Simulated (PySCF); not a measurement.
C6H11F3.
Z-matrix (Å and degrees, PBE0-D3(BJ)/def2-SVP geometry), rows numbered from 1:
```
C 
C   1  1.5312
C   2  1.5299  1  109.67
C   2  1.5241  1  106.96  3   118.64
F   4  1.3783  2  111.69  1  -176.89
C   2  1.5383  1  107.51  3  -122.10
C   6  1.5102  2  118.72  1  -178.70
F   7  1.3568  6  111.02  2   -66.67
F   7  1.3570  6  108.28  2   176.19
H   1  1.1019  2  111.74  3  -179.00
H   1  1.1003  2  110.37  3    61.24
H   1  1.1011  2  111.16  3   -58.11
H   3  1.0970  2  111.54  1   174.23
H   3  1.1015  2  110.21  1    53.84
H   3  1.1004  2  110.74  1   -65.60
H   4  1.1046  2  110.76  1    62.53
H   4  1.1035  2  109.98  1   -57.29
H   6  1.1027  2  109.13  1   -56.80
H   6  1.1031  2  109.46  1    59.38
H   7  1.1002  6  114.17  2    55.57
```

Level: PBE0/pcSseg-1 in PySCF, non-relativistic, on one gas-phase PBE0-D3(BJ)/def2-SVP geometry that isn't relaxed in the solvent. The solvent is an IEF-PCM continuum (Bondi radii, 1.10 Å for H, scaled by 1.2). Specific hydrogen bonds and non-electrostatic terms are outside this model.

Gas phase at PBE0/pcSseg-1: HOMO -9.05 eV, LUMO 1.06 eV, dipole 3.36 D.

What does the continuum do to the energy, the frontier levels and the dipole at PBE0/pcSseg-1 in tetrahydrofuran and acetone?

```csv
solvent,ε,E(solvent) − E(gas) (kcal/mol),polarisation term (kcal/mol),distortion of the solute (kcal/mol),HOMO (eV),LUMO (eV),dipole (D)
tetrahydrofuran,7.426,-4.06,-4.55,0.49,-8.89,1.48,4.04
acetone,20.49,-4.70,-5.37,0.67,-8.87,1.54,4.15
```

The polarisation term is half the interaction of the solute with the surface charges that it induces; the rest is the cost of distorting the solute's density. The sum is the electrostatic part of solvation alone. From tetrahydrofuran to acetone the lowering changes by a factor 1.16, Onsager's factor (ε − 1)/(2ε + 1) by 1.15 and ε itself by 2.8.

Which radius a makes the point-dipole formula ΔE = −[(ε − 1)/(2ε + 1)]·μ²/a³ give the value in acetone, with the gas-phase dipole?

μ = 1.322 au and |ΔE| = 0.00750 Eh give a = 2.52 Å; the farthest nucleus lies 3.32 Å from the centroid of the nuclei, so such a sphere wouldn't even hold the nuclei. The formula assumes a rigid point dipole at the centre of a sphere.

Which Hirshfeld charges (PBE0/pcSseg-1) respond most in acetone (means over atoms taken as equivalent)?

```
  atoms              environment  gas (e)  solvent (e)  change
     F5           alkyl fluorine   -0.096       -0.110  -0.014
  F8/F9  fluorine of a CF2 group   -0.103       -0.114  -0.011
H16/H17       methylene hydrogen   +0.043       +0.050  +0.007
H18/H19       methylene hydrogen   +0.043       +0.047  +0.004
    H20         methine hydrogen   +0.035       +0.039  +0.004
     C2    quaternary sp3 carbon   +0.015       +0.017  +0.002
```

Which Mayer bond orders change most in acetone?

```tsv
bond	length (Å)	gas	solvent	change
C4–F5	1.378	0.880	0.859	-0.021
C7–F9	1.357	0.937	0.924	-0.013
C7–F8	1.357	0.942	0.930	-0.012
C6–C7	1.510	1.026	1.033	+0.007
C1–C2	1.531	1.026	1.030	+0.004
C2–C4	1.524	0.971	0.975	+0.004
C6–H18	1.103	0.939	0.935	-0.004
C3–H13	1.097	0.950	0.953	+0.003
```

Timing: 3 timed runs behind this (PBE0/pcSseg-1 NMR shielding; inputs of 20 atoms) needed 70 to 73 s of wall time each, on one thread of Arm Neoverse N1. The hosts were shared with other jobs.
